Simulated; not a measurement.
Reactions of C₂H₉GeN (`C[CH2][GeH2][NH2]`).

Calculated with an electronic-structure code (gas phase, PBE0-D4/def2-TZVP geometries, no zero-point term in ΔE). CBS: MP2 limit from def2 TZ/QZ plus the TZ coupled-cluster correction, frozen cores. This one scheme is used for every species. Double bonds are as drawn, so ΔE can hold a change between cis and trans. For Ge outer-core shells are correlated without core-valence functions, which leaves a few kJ/mol of doubt a bond. Scalar relativity is left out up to krypton. Each species was taken in one conformer, which may not be the lowest.

Question: Order these by ΔE at CCSD(T)/CBS, lowest first. (Best estimate.)
A. `C[CH2][GeH2][NH2]` + H–F → `[NH2][GeH2][CH2]F` + CH₄
B. `C[CH2][GeH2][NH2]` → `C[CH2][GeH]` + NH₃
C. `C[CH2][GeH2][NH2]` + `[SiH3]C[SiH2]C=S` → `[NH2][GeH2][CH2][SiH3]` + `CC[SiH2]C=S`
D. `C[CH2][GeH2][NH2]` → `NC[CH2][GeH3]`
E. `C[CH2][GeH2][NH2]` → `C[NH][GeH2][CH3]`
F. `C[CH2][GeH2][NH2]` + H₂ → `[NH2][GeH3]` + `CC`
G. `C[CH2][GeH2][NH2]` + `C/N=C(/C)Cl` → `C[CH2][GeH2][CH3]` + `C/N=C(/N)Cl`
H. `C[CH2][GeH2][NH2]` → `[NH2][GeH3]` + `C=C`

Answer: F (-0.33 eV), C (+0.01 eV), G (+0.15 eV), E (+0.34 eV), A (+0.63 eV), D (+0.77 eV), H (+1.38 eV), B (+1.70 eV).

Largest T1 diagnostic: 0.014, for `[SiH3]C[SiH2]C=S`.

Wall-clock times of runs on species here (2 to 14 atoms): PBE0-D4/def2-TZVP relaxation (18 runs), 0.15 to 59 s each; PBE0-D4/def2-TZVP vibrational analysis (16 runs), 0.15 s to 4.1 min each. They ran on 2 to 4 threads of various AMD EPYC and Arm Neoverse processors (where recorded). Some hosts were shared, so the times are rough. The program was a development build.
